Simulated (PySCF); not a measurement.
Compound: 5-hexen-1-ol, C6H12O.
Atom-mapped SMILES: `[CH2:1]=[CH:2][CH2:3][CH2:4][CH2:5][CH2:6][OH:7]` (hydrogens: H8, H9 on C1; H10 on C2; H11, H12 on C3; H13, H14 on C4; H15, H16 on C5; H17, H18 on C6; H19 on O7)

Computed by this run: PySCF 2.14.0, PBE0-D3(BJ)/def2-SVP geometry optimisation, gas phase; density fitting, grid level 2; the optimiser is geomeTRIC in internal coordinates, started from a GFN2-xTB structure.

Step 0: E = -8448.3223 eV
```
atom  x, y, z in Å  |  force x, y, z in eV/Å
C1     -2.7276    0.1159    1.0816   -0.248   0.118   0.260
C2     -1.8918   -0.7104    0.4823    0.327   0.000  -0.752
C3     -1.1953   -0.4285   -0.8110    0.364  -0.309   0.433
C4      0.3286   -0.4424   -0.6463   -0.466   0.672   0.271
C5      0.8039    0.6817    0.2733    0.810  -0.513  -0.355
C6      2.3286    0.7497    0.3892   -0.324  -0.485   0.302
O7      2.8870   -0.3263    1.1045   -0.099  -0.071   0.025
H8     -3.2046   -0.1303    2.0150   -0.251  -0.184   0.547
H9     -2.9750    1.0766    0.6596   -0.109   0.554  -0.290
H10    -1.6602   -1.6690    0.9300    0.071  -0.465   0.294
H11    -1.4752   -1.1961   -1.5389   -0.130  -0.172  -0.279
H12    -1.5115    0.5413   -1.2000   -0.138   0.279  -0.192
H13     0.6289   -1.4121   -0.2398    0.167  -0.354   0.079
H14     0.7955   -0.3289   -1.6285    0.191  -0.052  -0.297
H15     0.3791    0.5439    1.2693   -0.135   0.064   0.326
H16     0.4480    1.6372   -0.1158   -0.201   0.362  -0.113
H17     2.7728    0.8121   -0.6162    0.082   0.180  -0.269
H18     2.6187    1.6432    0.9473    0.073   0.296   0.041
H19     2.6402   -1.1484    0.6672    0.016   0.079  -0.033
```

Task: Estimate the geometry and energy of step 1. (The exact step hangs on the optimiser's Hessian estimate; all steps are aligned on step 0, rigid shifts and turns removed.)

Result: E = -8448.3877 eV, largest force 0.174 eV/Å
```
atom  x, y, z in Å  |  force x, y, z in eV/Å
C1     -2.8151    0.1088    1.0672   -0.049   0.074  -0.002
C2     -1.9298   -0.7076    0.4962    0.040  -0.104   0.095
C3     -1.1893   -0.4426   -0.7743   -0.039   0.067  -0.112
C4      0.3296   -0.4283   -0.6032    0.128  -0.077  -0.022
C5      0.8472    0.7086    0.2669   -0.154   0.002   0.076
C6      2.3597    0.7353    0.4086    0.047   0.097  -0.137
O7      2.8877   -0.4028    1.0350   -0.015  -0.029   0.009
H8     -3.3187   -0.1515    2.0025    0.013  -0.004  -0.020
H9     -3.0732    1.0732    0.6145    0.005  -0.028   0.019
H10    -1.6981   -1.6627    0.9913   -0.012   0.047  -0.027
H11    -1.4528   -1.2245   -1.5111    0.011   0.035   0.029
H12    -1.5220    0.5197   -1.2039    0.004  -0.054   0.010
H13     0.6429   -1.3986   -0.1691   -0.004   0.071  -0.024
H14     0.8048   -0.3673   -1.6005   -0.041  -0.021   0.032
H15     0.3964    0.6379    1.2726    0.010   0.006  -0.041
H16     0.5090    1.6718   -0.1594    0.049  -0.034   0.032
H17     2.8183    0.8972   -0.5927   -0.008  -0.012   0.070
H18     2.6540    1.5985    1.0277    0.004  -0.037  -0.001
H19     2.7396   -1.1558    0.4546    0.011   0.000   0.016
```

The energy changes by -0.0653 eV. The first-order estimate −F·Δx gives -0.1397 eV and the mean of the old and new forces, exact on a quadratic surface, -0.0634 eV. The step makes an angle of 82° with the force vector and moves no atom by more than 0.235 Å.

What follows is the cost of the whole optimisation. Hardware: one thread, Intel Xeon at 2.50 GHz (x86_64), shared host with 64 logical CPUs at a one-minute load of 60. Cost: 2.8 min wall, 2.4 min CPU, 0.89 GiB resident at most.
